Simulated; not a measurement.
Reaction (redistribution): `C[Si]1(C)CC1` + `[OH][Al]([F])[Cl]` → `C[Si]1(Cl)CC1` + `[CH3][Al]([OH])[F]`

Calculated with an electronic-structure code (gas phase, PBE0-D4/def2-TZVP geometries, no zero-point term in ΔE). CCSD(T)/CBS is the MP2 limit (def2-TZVPP, def2-QZVPP) plus CCSD(T) − MP2 in def2-TZVPP, frozen cores. This one scheme is used for every species. Functionals use def2-TZVPP. B3LYP here is the variant with VWN-RPA as its local correlation; programs differ in this. One conformer a species, not always the lowest.

`C[Si]1(C)CC1`:

Z-matrix (Å, degrees):
```
C
Si 1 1.864
H 1 1.093 2 111.2
H 1 1.093 2 111.2 3 120.2
H 1 1.092 2 110.2 3 -119.9
C 2 1.864 1 114.8 3 -60.2
C 2 1.842 1 119.2 3 148.9
C 2 1.842 1 119.2 3 90.8
H 6 1.093 2 111.2 1 -60.2
H 6 1.093 2 111.2 1 60.1
H 6 1.092 2 110.2 1 180.0
H 7 1.086 2 120.3 1 148.6
H 7 1.086 2 120.3 1 1.1
H 8 1.086 2 120.3 1 -1.1
H 8 1.086 2 120.3 1 -148.6
```

`[OH][Al]([F])[Cl]`:

```xyz
5

O     0.710    0.739    0.798
Al   -0.269    0.032   -0.363
F    -0.972    0.998   -1.478
Cl   -0.624   -2.012   -0.442
H     1.156    0.244    1.484
```

`C[Si]1(Cl)CC1`:

Cartesian coordinates in Å:
```
C -0.353 -0.400 1.805
Si -0.590 -0.095 -0.006
Cl -2.556 -0.312 -0.552
C 0.681 -0.458 -1.267
C 0.433 1.066 -0.977
H -0.661 -1.413 2.072
H -0.938 0.306 2.397
H 0.703 -0.277 2.057
H 1.653 -0.845 -0.974
H 0.383 -0.797 -2.254
H 1.255 1.599 -0.508
H -0.010 1.627 -1.794
```

`[CH3][Al]([OH])[F]`:

```xyz
8

C     1.023   -0.675   -0.347
Al   -0.354    0.450    0.402
O    -1.888    0.517   -0.302
F    -0.069    1.373    1.745
H     1.259   -0.368   -1.369
H     0.688   -1.715   -0.399
H     1.943   -0.640    0.240
H    -2.602    1.059    0.030
```

Is it downhill or uphill in electronic energy at CCSD(T)/CBS, and by how much? (Best estimate.)

Computed: Uphill: ΔE = +0.51 eV.

What do these levels give: B3LYP, HF/def2-TZVPP, SCS-MP2/def2-TZVPP, CCSD/def2-TZVPP, HF/def2-QZVPP, CCSD/CBS(def2)? (An estimate is asked.)

The calculation gave: B3LYP 0.46, HF/def2-TZVPP 0.58, SCS-MP2/def2-TZVPP 0.52, CCSD/def2-TZVPP 0.54, HF/def2-QZVPP 0.58, CCSD/CBS(def2) 0.52 eV.

Largest T1 diagnostic among the species: 0.012.

In def2-TZVPP, CCSD(T) changes the Hartree–Fock value by −0.05 eV (the triples alone add −0.01 eV) and MP2 changes it by −0.05 eV. From PBE to PBE0 (25 % exact exchange), in def2-TZVPP and without D4, ΔE moves by +0.05 eV.

Wall-clock times of runs on species here (5 to 15 atoms): PBE0-D4/def2-TZVPP single point (4 runs), 1.4 to 3 s each on 2 to 4 threads; CCSD(T)/def2-QZVPP single point, 3 s on one NVIDIA H100 GPU, with 2 threads; MP2/def2-QZVPP single point (3 runs), 9.5 to 21 s each on 2 to 4 threads; PBE0-D4/def2-TZVP relaxation (4 runs), 10 to 18 s each on 2 to 4 threads; PBE0-D4/def2-TZVP vibrational analysis (3 runs), 35 s to 5.1 min each on 2 to 4 threads; CCSD(T)/def2-TZVPP single point (4 runs), 1.7 s to 3.5 min each on 2 to 4 threads, plus one NVIDIA H100 GPU for one of the runs. They ran on various AMD EPYC and Arm Neoverse processors (where recorded). Some hosts and some GPUs were shared, so the times are rough. The program was a development build.
